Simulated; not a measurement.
Two members of one family (Series AuX(CO)), computed with an electronic-structure code in the gas phase; def2 core potentials for Au, I, no spin–orbit coupling. The two geometries come from different levels. Binding counts from free atoms in the multiplicity of their measured ground term, without zero-point energy. Names give formal oxidation states. A dash marks a value that wasn't run or was left out as unsound. The structures are stationary points that may keep the symmetry of their start. Remarks come from the PBE and PBE0 runs and from stability tests at other levels; not every state was tested. HOMO above LUMO (over both spins in singlets and doublets, within one spin in higher multiplets; at PBE or PBE0), or a gap under 0.15 eV within one spin, warns that the state may not be the lowest or that an electron is smeared out.

First: Au(CO)I (singlet, charge 0, PBE0-D4/def2-SVP geometry).

```xyz
4

Au    0.1752    0.2749   -0.5133
C    -0.3785   -0.5964    1.1128
O    -0.7041   -1.1091    2.0681
I     0.9075    1.4307   -2.6676
```

```
            level  HOMO (eV)  LUMO (eV)  gap (eV)  vertical IE (eV)  vertical triplet (eV)  binding per atom (eV)
 PBE-D4/def2-TZVP      -6.24      -3.26      2.98              9.24                   4.12                   4.10
 B97M-V/def2-TZVP      -6.38      -3.05      3.33                 –                      –                   3.82
 PBE0-D4/def2-SVP      -7.08      -2.41      4.66                 –                      –                   3.86
PBE0-D4/def2-TZVP      -7.18      -2.42      4.76              9.22                   4.19                   3.87
ωB97M-V/def2-TZVP      -9.15      -0.46      8.69                 –                      –                   3.84
```

Metal–donor distances: 1 × C 1.93 Å, 1 × I 2.55 Å. Remarks: gap within one spin near zero at PBE or PBE0 (+1 doublet).

Second: Au(CO)Br (singlet, charge 0, r2SCAN-D4/def2-SVP geometry).

```xyz
4

Au   -0.266   -0.041   -0.581
C     0.521    0.082    1.141
O     0.995    0.155    2.175
Br   -1.250   -0.196   -2.735
```

Problem. Estimate how these quantities change from the first to the second (second minus first).

Solution. 
```json
{"level": "PBE-D4/def2-TZVP", "Δ HOMO (eV)": "-0.50", "Δ LUMO (eV)": "-0.04", "Δ gap (eV)": "0.45", "Δ vertical IE (eV)": "0.74", "Δ vertical triplet (eV)": "0.41", "Δ binding per atom (eV)": "0.11"}
{"level": "B97M-V/def2-TZVP", "Δ HOMO (eV)": "-0.58", "Δ LUMO (eV)": "-0.04", "Δ gap (eV)": "0.54", "Δ vertical IE (eV)": "–", "Δ vertical triplet (eV)": "–", "Δ binding per atom (eV)": "0.12"}
{"level": "PBE0-D4/def2-SVP", "Δ HOMO (eV)": "-0.58", "Δ LUMO (eV)": "-0.01", "Δ gap (eV)": "0.57", "Δ vertical IE (eV)": "–", "Δ vertical triplet (eV)": "–", "Δ binding per atom (eV)": "0.11"}
{"level": "PBE0-D4/def2-TZVP", "Δ HOMO (eV)": "-0.62", "Δ LUMO (eV)": "-0.03", "Δ gap (eV)": "0.59", "Δ vertical IE (eV)": "0.77", "Δ vertical triplet (eV)": "0.45", "Δ binding per atom (eV)": "0.10"}
{"level": "ωB97M-V/def2-TZVP", "Δ HOMO (eV)": "-0.71", "Δ LUMO (eV)": "0.01", "Δ gap (eV)": "0.72", "Δ vertical IE (eV)": "–", "Δ vertical triplet (eV)": "–", "Δ binding per atom (eV)": "0.11"}
```

Metal–donor distances: 1 × C 1.90 Å, 1 × Br 2.37 Å. Remarks: gap within one spin near zero at PBE or PBE0 (+1 doublet), gap within one spin near zero at PBE or PBE0 (triplet).

Wall times with 4 atoms in the input: PBE0-D4/def2-SVP single point (2 runs), 1.8 to 2.4 s each on 2 to 4 threads; B97M-V/def2-TZVP single point (2 runs), 7.5 to 8 s each on 2 to 4 threads; wB97M-V/def2-TZVP single point (2 runs), 8.5 to 10 s each on 2 to 4 threads; PBE-D4/def2-TZVP single point (6 runs), 1.8 to 70 s each on 2 to 4 threads; r2SCAN-D4/def2-SVP relaxation, 17 s on 4 threads; PBE0-D4/def2-SVP relaxation, 19 s on 2 threads; PBE0-D4/def2-TZVP single point (6 runs), 2.8 to 43 s each on 2 to 4 threads. They ran on Arm Neoverse N1 or Intel Xeon Platinum 8375C. Launch command of the longest: `dft run in.yaml --threads 4 --pin off --events-out ev --progress --plain --max-ram 3916MiB`. Each time covers all that its run computed. The hosts were shared with other jobs. The program was a development build.
